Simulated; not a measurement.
Ac IV, configuration [Xe] 4f14 5d10 6s1.75 6p6 5f0.25 (fractional occupations, a model configuration).

All-electron calculation, Dirac Kohn-Sham, exchange-only B88, spin-unpolarised, spherical densities, point nucleus; open shells are shared between the two j in proportion to 2j + 1. Program: a radial shooting solver on a logarithmic mesh with Libxc functionals.

Energy parts (eV):
total: -701534.75
kinetic: 846372.92
electron-nucleus: -1797412.41
Hartree: 261652.90
exchange: -12148.16

Orbitals (lengths in bohr, moments of r in powers of bohr; <r^-3> diverges for s and p1/2; r(max) is where P^2 peaks):
orbital      occ.  eigenvalue (eV)      <r^2>  <r^-3>    r(max)      <r>
1s1/2           2        -106921.1  0.0002867       -  0.008600  0.01431
2s1/2           2        -19733.61   0.004250       -   0.05100  0.05940
2p1/2           2        -19004.89   0.002950       -   0.03671  0.04832
2p3/2           4        -15752.60   0.004120   31340   0.04527  0.05814
3s1/2           2        -4934.807    0.02749       -    0.1438   0.1545
3p1/2           2        -4604.852    0.02479       -    0.1334   0.1455
3p3/2           4        -3862.196    0.03097    7661    0.1504   0.1632
3d3/2           4        -3334.898    0.02334    1358    0.1160   0.1410
3d5/2           6        -3181.767    0.02500    1065    0.1206   0.1463
4s1/2           2        -1240.993     0.1287       -    0.3208   0.3374
4p1/2           2        -1094.096     0.1290       -    0.3172   0.3365
4p3/2           4        -903.8328     0.1576    1980    0.3507   0.3724
4d3/2           4        -668.4589     0.1587   326.3    0.3393   0.3710
4d5/2           6        -633.2119     0.1680   249.2    0.3491   0.3820
4f5/2           6        -324.7375     0.1666   59.82    0.2999   0.3761
4f7/2           8        -315.8610     0.1714   56.21    0.3042   0.3817
5s1/2           2        -282.0477     0.5710       -    0.6747   0.7145
5p1/2           2        -226.8114     0.6282       -    0.6976   0.7478
5p3/2           4        -184.0811     0.7699   442.4    0.7699   0.8281
5d3/2           4        -103.7896      1.016   58.24    0.8440   0.9450
5d5/2           6         -97.6120      1.080   43.86    0.8686   0.9746
6s1/2        1.75         -60.7145      2.831       -     1.462    1.593
6p1/2           2         -45.2419      3.558       -     1.607    1.782
6p3/2           4         -38.2368      4.448   71.11     1.795    1.994
6d3/2           0         -20.4136      8.429   6.083     2.369    2.732
5f5/2    0.107143         -19.9088      3.570   3.656     1.236    1.708
7s1/2           0         -19.7874      13.85       -     3.299    3.533
6d5/2           0         -19.7713      8.938   4.590     2.446    2.814
5f7/2    0.142857         -19.4022      3.744   3.343     1.262    1.748
7p1/2           0         -15.7668      18.34       -     3.794    4.063
7p3/2           0         -14.3447      21.81   15.07     4.176    4.432

The highest occupied level is 5f7/2 at -19.402 eV. The configuration is held as typed, so some empty levels lie below it. The density falls to 0.001 e/bohr^3 at r = 3.73 bohr. Summed over all electrons, <r^2> = 52.46 bohr^2, which gives a Langevin (diamagnetic) susceptibility term of -41.6 x 10^-6 cm^3/mol.

Run on one thread of a shared host, so times are rough (Arm Neoverse V2): 0.22 s of CPU time, 0.22 s wall, 15 iterations on 2585 mesh points.
